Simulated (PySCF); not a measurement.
PySCF job for C3H10ClNSi, SMILES CN[C@@H](C)[SiH2]Cl, PBE/def2-TZVP. The structure is a stationary point at B3LYP-D3(BJ)/def2-SVP. The structure was generated by enumeration; whether it is a known compound was not checked. The values are those of a single conformer.

```python
import numpy as np
from pyscf import gto, scf, dft, lo
from pyscf.data import radii
from pyscf.prop.polarizability import rks as pol

mol = gto.M(
    atom='''
    C     2.57425604   -1.25788647    0.35838387
    N     1.28134333   -1.17804187    1.01209850
    C     0.14453695   -0.92401469    0.11428946
    C    -1.11875912   -1.63631854    0.59405662
    Si   -0.05264349    0.95670804    0.19762794
    Cl   -1.43767087    1.60563300   -1.23912320
    H     2.63798971   -2.04981719   -0.42009915
    H     3.36216397   -1.44252254    1.10466637
    H     2.80905646   -0.30066810   -0.13373798
    H     1.11228847   -2.01419639    1.56898116
    H     0.35996146   -1.25462256   -0.92355489
    H    -1.97913779   -1.37957686   -0.04201990
    H    -0.98791263   -2.73221423    0.56659208
    H    -1.36455882   -1.34971136    1.63004250
    H    -0.57453885    1.33756365    1.53581772
    H     1.23249526    1.65170331   -0.07345388
    ''',
    basis='def2-TZVP',
    charge=0,
    spin=0,
    max_memory=1600,
    verbose=4,
)
mf = dft.RKS(mol, xc='pbe').density_fit(auxbasis='def2-universal-jkfit')
mf.grids.level = 3
mf.conv_tol = 1e-10
mf.max_cycle = 100
mf.kernel()
mf.analyze()

# [left out here: the lines that compute and print the populations, bond orders and multipoles]
```

Output:

```
[...]
MO #252 energy= 10.6746634534742   occ= 0
MO #253 energy= 11.1999976359156   occ= 0
MO #254 energy= 22.0278676698084   occ= 0
MO #255 energy= 22.0565847075866   occ= 0
MO #256 energy= 22.1479702512396   occ= 0
MO #257 energy= 24.7505938169844   occ= 0
MO #258 energy= 31.9678303646595   occ= 0
 ** Mulliken pop on meta-lowdin orthogonal AOs  **
 ** Mulliken pop  **
pop of  0 C 1s            1.99985
pop of  0 C 2s            1.03135
pop of  0 C 3s            0.00253
pop of  0 C 4s            0.00093
pop of  0 C 5s            0.00006
pop of  0 C 2px           0.95714
pop of  0 C 2py           1.14231
pop of  0 C 2pz           1.09487
pop of  0 C 3px           0.00345
pop of  0 C 3py           0.00322
pop of  0 C 3pz           0.00278
pop of  0 C 4px           0.00050
pop of  0 C 4py           0.00020
pop of  0 C 4pz           0.00024
pop of  0 C 3dxy          0.00163
pop of  0 C 3dyz          0.00146
pop of  0 C 3dz^2         0.00099
pop of  0 C 3dxz          0.00159
pop of  0 C 3dx2-y2       0.00146
pop of  0 C 4dxy          0.00015
pop of  0 C 4dyz          0.00016
pop of  0 C 4dz^2         0.00008
pop of  0 C 4dxz          0.00023
pop of  0 C 4dx2-y2       0.00012
pop of  0 C 4f-3          0.00004
pop of  0 C 4f-2          0.00011
pop of  0 C 4f-1          0.00019
pop of  0 C 4f+0          0.00004
pop of  0 C 4f+1          0.00011
pop of  0 C 4f+2          0.00139
pop of  0 C 4f+3          0.00013
pop of  1 N 1s            1.99989
pop of  1 N 2s            1.30831
pop of  1 N 3s            0.00498
pop of  1 N 4s            0.00047
pop of  1 N 5s            0.00004
pop of  1 N 2px           1.10617
pop of  1 N 2py           1.49868
pop of  1 N 2pz           1.38640
pop of  1 N 3px           0.00185
pop of  1 N 3py           0.01019
pop of  1 N 3pz           0.01226
pop of  1 N 4px           0.00011
pop of  1 N 4py           0.00069
pop of  1 N 4pz           0.00071
pop of  1 N 3dxy          0.00068
pop of  1 N 3dyz          0.00178
pop of  1 N 3dz^2         0.00097
pop of  1 N 3dxz          0.00158
pop of  1 N 3dx2-y2       0.00145
pop of  1 N 4dxy          0.00009
pop of  1 N 4dyz          0.00009
pop of  1 N 4dz^2         0.00015
pop of  1 N 4dxz          0.00009
pop of  1 N 4dx2-y2       0.00015
pop of  1 N 4f-3          0.00005
pop of  1 N 4f-2          0.00013
pop of  1 N 4f-1          0.00013
pop of  1 N 4f+0          0.00010
pop of  1 N 4f+1          0.00004
pop of  1 N 4f+2          0.00074
pop of  1 N 4f+3          0.00010
pop of  2 C 1s            1.99986
pop of  2 C 2s            1.03674
pop of  2 C 3s            0.00157
pop of  2 C 4s            0.00217
pop of  2 C 5s            0.00024
pop of  2 C 2px           0.94500
pop of  2 C 2py           1.16271
pop of  2 C 2pz           1.03373
pop of  2 C 3px           0.00210
pop of  2 C 3py           0.00162
pop of  2 C 3pz           0.00256
pop of  2 C 4px           0.00032
pop of  2 C 4py           0.00095
pop of  2 C 4pz           0.00054
pop of  2 C 3dxy          0.00160
pop of  2 C 3dyz          0.00098
pop of  2 C 3dz^2         0.00191
pop of  2 C 3dxz          0.00179
pop of  2 C 3dx2-y2       0.00166
pop of  2 C 4dxy          0.00035
pop of  2 C 4dyz          0.00032
pop of  2 C 4dz^2         0.00030
pop of  2 C 4dxz          0.00020
pop of  2 C 4dx2-y2       0.00026
pop of  2 C 4f-3          0.00045
pop of  2 C 4f-2          0.00005
pop of  2 C 4f-1          0.00039
pop of  2 C 4f+0          0.00045
pop of  2 C 4f+1          0.00023
pop of  2 C 4f+2          0.00014
pop of  2 C 4f+3          0.00007
pop of  3 C 1s            1.99985
pop of  3 C 2s            1.03592
pop of  3 C 3s            0.00195
pop of  3 C 4s            0.00078
pop of  3 C 5s            0.00003
pop of  3 C 2px           1.06537
pop of  3 C 2py           1.10296
pop of  3 C 2pz           1.12761
pop of  3 C 3px           0.00215
pop of  3 C 3py           0.00202
pop of  3 C 3pz           0.00190
pop of  3 C 4px           0.00046
pop of  3 C 4py           0.00083
pop of  3 C 4pz           0.00033
pop of  3 C 3dxy          0.00073
pop of  3 C 3dyz          0.00044
pop of  3 C 3dz^2         0.00112
pop of  3 C 3dxz          0.00071
pop of  3 C 3dx2-y2       0.00073
pop of  3 C 4dxy          0.00010
pop of  3 C 4dyz          0.00007
pop of  3 C 4dz^2         0.00029
pop of  3 C 4dxz          0.00024
pop of  3 C 4dx2-y2       0.00035
pop of  3 C 4f-3          0.00058
pop of  3 C 4f-2          0.00003
pop of  3 C 4f-1          0.00032
pop of  3 C 4f+0          0.00047
pop of  3 C 4f+1          0.00032
pop of  3 C 4f+2          0.00018
pop of  3 C 4f+3          0.00008
pop of  4 Si 1s           1.99998
pop of  4 Si 2s           1.99957
pop of  4 Si 3s           1.08589
pop of  4 Si 4s           0.00551
pop of  4 Si 5s           0.00029
pop of  4 Si 2px          1.99978
pop of  4 Si 2py          1.99979
pop of  4 Si 2pz          1.99978
pop of  4 Si 3px          0.74141
pop of  4 Si 3py          0.72300
pop of  4 Si 3pz          0.73309
pop of  4 Si 4px          0.00971
pop of  4 Si 4py          0.00904
pop of  4 Si 4pz          0.01183
pop of  4 Si 5px          0.00064
pop of  4 Si 5py          0.00098
pop of  4 Si 5pz          0.00045
pop of  4 Si 6px          0.00007
pop of  4 Si 6py          0.00013
pop of  4 Si 6pz          0.00007
pop of  4 Si 3dxy         0.00601
pop of  4 Si 3dyz         0.00545
pop of  4 Si 3dz^2        0.01066
pop of  4 Si 3dxz         0.00821
pop of  4 Si 3dx2-y2      0.00785
pop of  4 Si 4dxy         0.00275
pop of  4 Si 4dyz         0.00162
pop of  4 Si 4dz^2        0.00189
pop of  4 Si 4dxz         0.00156
pop of  4 Si 4dx2-y2      0.00143
pop of  4 Si 4f-3         0.00081
pop of  4 Si 4f-2         0.00061
pop of  4 Si 4f-1         0.00055
pop of  4 Si 4f+0         0.00060
pop of  4 Si 4f+1         0.00101
pop of  4 Si 4f+2         0.00037
pop of  4 Si 4f+3         0.00032
pop of  5 Cl 1s           1.99999
pop of  5 Cl 2s           1.99963
pop of  5 Cl 3s           1.87124
pop of  5 Cl 4s           0.00159
pop of  5 Cl 5s           0.00021
pop of  5 Cl 2px          1.99988
pop of  5 Cl 2py          1.99989
pop of  5 Cl 2pz          1.99988
pop of  5 Cl 3px          1.76835
pop of  5 Cl 3py          1.89877
pop of  5 Cl 3pz          1.75450
pop of  5 Cl 4px          0.00175
pop of  5 Cl 4py          0.00157
pop of  5 Cl 4pz          0.00169
pop of  5 Cl 5px          0.00029
pop of  5 Cl 5py          0.00017
pop of  5 Cl 5pz          0.00034
pop of  5 Cl 6px          0.00011
pop of  5 Cl 6py          0.00013
pop of  5 Cl 6pz          0.00011
pop of  5 Cl 3dxy         0.00251
pop of  5 Cl 3dyz         0.00266
pop of  5 Cl 3dz^2        0.00265
pop of  5 Cl 3dxz         0.00663
pop of  5 Cl 3dx2-y2      0.00221
pop of  5 Cl 4dxy         0.00019
pop of  5 Cl 4dyz         0.00023
pop of  5 Cl 4dz^2        0.00022
pop of  5 Cl 4dxz         0.00038
pop of  5 Cl 4dx2-y2      0.00016
pop of  5 Cl 4f-3         0.00012
pop of  5 Cl 4f-2         0.00032
pop of  5 Cl 4f-1         0.00011
pop of  5 Cl 4f+0         0.00014
pop of  5 Cl 4f+1         0.00037
pop of  5 Cl 4f+2         0.00029
pop of  5 Cl 4f+3         0.00007
pop of  6 H 1s            0.90598
pop of  6 H 2s            0.00394
pop of  6 H 3s            0.00262
pop of  6 H 2px           0.00019
pop of  6 H 2py           0.00044
pop of  6 H 2pz           0.00035
pop of  7 H 1s            0.86937
pop of  7 H 2s            0.00413
pop of  7 H 3s            0.00251
pop of  7 H 2px           0.00038
pop of  7 H 2py           0.00008
pop of  7 H 2pz           0.00031
pop of  8 H 1s            0.87363
pop of  8 H 2s            0.00358
pop of  8 H 3s            0.00253
pop of  8 H 2px           0.00013
pop of  8 H 2py           0.00050
pop of  8 H 2pz           0.00019
pop of  9 H 1s            0.77130
pop of  9 H 2s            0.00470
pop of  9 H 3s            0.00395
pop of  9 H 2px           0.00022
pop of  9 H 2py           0.00127
pop of  9 H 2pz           0.00135
pop of  10 H 1s           0.89391
pop of  10 H 2s           0.00463
pop of  10 H 3s           0.00276
pop of  10 H 2px          0.00032
pop of  10 H 2py          0.00017
pop of  10 H 2pz          0.00059
pop of  11 H 1s           0.86326
pop of  11 H 2s           0.00415
pop of  11 H 3s           0.00258
pop of  11 H 2px          0.00042
pop of  11 H 2py          0.00007
pop of  11 H 2pz          0.00022
pop of  12 H 1s           0.88084
pop of  12 H 2s           0.00382
pop of  12 H 3s           0.00242
pop of  12 H 2px          0.00008
pop of  12 H 2py          0.00056
pop of  12 H 2pz          0.00008
pop of  13 H 1s           0.87780
pop of  13 H 2s           0.00387
pop of  13 H 3s           0.00253
pop of  13 H 2px          0.00012
pop of  13 H 2py          0.00008
pop of  13 H 2pz          0.00054
pop of  14 H 1s           1.07524
pop of  14 H 2s           0.00394
pop of  14 H 3s           0.00084
pop of  14 H 2px          0.00066
pop of  14 H 2py          0.00031
pop of  14 H 2pz          0.00289
pop of  15 H 1s           1.07790
pop of  15 H 2s           0.00336
pop of  15 H 3s           0.00087
pop of  15 H 2px          0.00259
pop of  15 H 2py          0.00097
pop of  15 H 2pz          0.00028
 [note: PySCF takes these on meta-Lowdin orbitals]
 ** Mulliken atomic charges  **
charge of    0C =     -0.24930
charge of    1N =     -0.33908
charge of    2C =     -0.20127
charge of    3C =     -0.34893
charge of    4Si =      0.62726
charge of    5Cl =     -0.31939
charge of    6H =      0.08648
charge of    7H =      0.12322
charge of    8H =      0.11944
charge of    9H =      0.21721
charge of   10H =      0.09763
charge of   11H =      0.12929
charge of   12H =      0.11220
charge of   13H =      0.11505
charge of   14H =     -0.08387
charge of   15H =     -0.08595
Dipole moment(X, Y, Z, Debye):  1.20274, -2.40645,  0.76590
Mulliken charges [-0.3012 -0.2868 -0.0321 -0.4024  0.3245 -0.263   0.1049  0.1283  0.1273
  0.187   0.0782  0.1377  0.1189  0.1292 -0.0232 -0.0273] spin [0. 0. 0. 0. 0. 0. 0. 0. 0. 0. 0. 0. 0. 0. 0. 0.]
lowdin charges [-0.364  -0.0047 -0.4522 -0.3173  0.0006  0.1682  0.1009  0.1185  0.1178
  0.1672  0.1401  0.1337  0.1218  0.1279 -0.0277 -0.0306] spin [0. 0. 0. 0. 0. 0. 0. 0. 0. 0. 0. 0. 0. 0. 0. 0.]
meta_lowdin charges [-0.2493 -0.3391 -0.2013 -0.3489  0.6273 -0.3194  0.0865  0.1232  0.1194
  0.2172  0.0976  0.1293  0.1122  0.1151 -0.0839 -0.086 ] spin [0. 0. 0. 0. 0. 0. 0. 0. 0. 0. 0. 0. 0. 0. 0. 0.]
IAO charges [-0.3187 -0.3978 -0.2713 -0.4311  0.7563 -0.3399  0.1114  0.1532  0.1473
  0.2489  0.1249  0.159   0.1408  0.1439 -0.1123 -0.1146] spin [0. 0. 0. 0. 0. 0. 0. 0. 0. 0. 0. 0. 0. 0. 0. 0.]
bond order C1-N2: Mayer 1.021, Wiberg (Lowdin) 1.417
bond order C1-C3: Mayer 0.025, Wiberg (Lowdin) 0.176
bond order N2-C3: Mayer 0.931, Wiberg (Lowdin) 1.297
bond order N2-C4: Mayer 0.009, Wiberg (Lowdin) 0.126
bond order C3-C4: Mayer 0.964, Wiberg (Lowdin) 1.275
bond order N2-Si5: Mayer 0.106, Wiberg (Lowdin) 0.220
bond order C3-Si5: Mayer 0.971, Wiberg (Lowdin) 1.070
bond order C4-Si5: Mayer 0.040, Wiberg (Lowdin) 0.169
bond order Si5-Cl6: Mayer 1.122, Wiberg (Lowdin) 1.769
bond order C1-H7: Mayer 0.956, Wiberg (Lowdin) 0.921
bond order C1-H8: Mayer 0.966, Wiberg (Lowdin) 0.921
bond order C1-H9: Mayer 0.959, Wiberg (Lowdin) 0.914
bond order N2-H10: Mayer 0.912, Wiberg (Lowdin) 0.877
bond order C3-H11: Mayer 0.915, Wiberg (Lowdin) 0.807
bond order C4-H12: Mayer 0.961, Wiberg (Lowdin) 0.892
bond order C4-H13: Mayer 0.956, Wiberg (Lowdin) 0.895
bond order C4-H14: Mayer 0.963, Wiberg (Lowdin) 0.895
bond order Si5-H15: Mayer 0.924, Wiberg (Lowdin) 0.926
bond order Si5-H16: Mayer 0.926, Wiberg (Lowdin) 0.926
dipole / D [ 1.2027 -2.4065  0.7659] traceless quadrupole (Buckingham) / D A [[ 0.7684  0.5861 -1.8017]
 [ 0.5861  1.7697 -0.5961]
 [-1.8017 -0.5961 -2.5381]]
ESP charges [-0.1232 -0.6024  0.3581 -0.6789 -0.0644 -0.1424  0.047   0.1061  0.0829
  0.3398  0.052   0.1927  0.1674  0.1869  0.0327  0.046 ]
Isotropic polarizability 87.4295573129
Polarizability anisotropy 13.1460968483
 [note: both in bohr^3. PySCF takes this anisotropy from the diagonal elements alone, so it depends on the orientation; the off-diagonal elements (xy -8.13, xz 6.32, yz -6.91) make the true anisotropy much larger]
```

The run converged.
